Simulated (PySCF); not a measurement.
As$_{4}$, charge +1, doublet, geometry from GFN2-xTB (a state made from the parent by changing its charge; the spin is typed, not shown lowest). Base run: DF-B3LYP/pcseg-1 in PySCF.

Here is a job for PySCF.
```python
from pyscf import gto, scf, dft

mol = gto.Mole()
mol.atom = '''
    As   -0.91408271    0.11757606   -1.17441154
    As    0.56448145    1.36964334    0.18453076
    As    0.91952912   -1.12533990   -0.34159932
    As   -0.56992786   -0.36187950    1.33148010
'''
mol.basis = 'pcseg-1'
mol.charge = 1
mol.spin = 1
mol.verbose = 4
mol.build()

mf = dft.UKS(mol)
mf.xc = 'b3lyp'
mf = mf.density_fit(auxbasis='def2-universal-jkfit')
mf.kernel()
mf.analyze()
```

Each row names what was changed in the base input (with any setting that the change needs).

```json
[
 {"change": "base", "ΔE vs base (kcal/mol)": "0.000", "<S^2>": "0.756", "SCF cycles": "10"},
 {"change": "charge = 3; multiplicity = 2", "ΔE vs base (kcal/mol)": "816.4", "<S^2>": "0.755", "SCF cycles": "11"},
 {"change": "charge = 2; multiplicity = 1", "ΔE vs base (kcal/mol)": "329.7", "<S^2>": "0.000", "SCF cycles": "8"},
 {"change": "charge = 1; multiplicity = 6", "ΔE vs base (kcal/mol)": "190.0", "<S^2>": "8.757", "SCF cycles": "29"},
 {"change": "charge = 0; multiplicity = 1", "ΔE vs base (kcal/mol)": "-189.0", "<S^2>": "0.000", "SCF cycles": "7"},
 {"change": "charge = 1; multiplicity = 4", "ΔE vs base (kcal/mol)": "98.9", "<S^2>": "3.759", "SCF cycles": "25"},
 {"change": "charge = 1; multiplicity = 4; reference = restricted open-shell", "ΔE vs base (kcal/mol)": "100.0", "<S^2>": "3.750", "SCF cycles": "20"},
 {"change": "charge = 2; multiplicity = 3", "ΔE vs base (kcal/mol)": "351.8", "<S^2>": "2.005", "SCF cycles": "10"},
 {"change": "charge = 2; multiplicity = 3; reference = restricted open-shell", "ΔE vs base (kcal/mol)": "352.4", "<S^2>": "2.000", "SCF cycles": "9"},
 {"change": "reference = restricted open-shell", "ΔE vs base (kcal/mol)": "0.463", "<S^2>": "0.750", "SCF cycles": "8"}
]
```

Open shells are given as the SCF converged; they aren't shown to be the lowest states, and a large step between rows can be another state.

All states are at the same geometry, so the differences are vertical. Another spin state of an ion may lie lower. Anions depend strongly on diffuse functions, and one that lies above the neutral species isn't bound at this level. A row whose <S^2> is well above S(S+1) is a mixture of spin states.
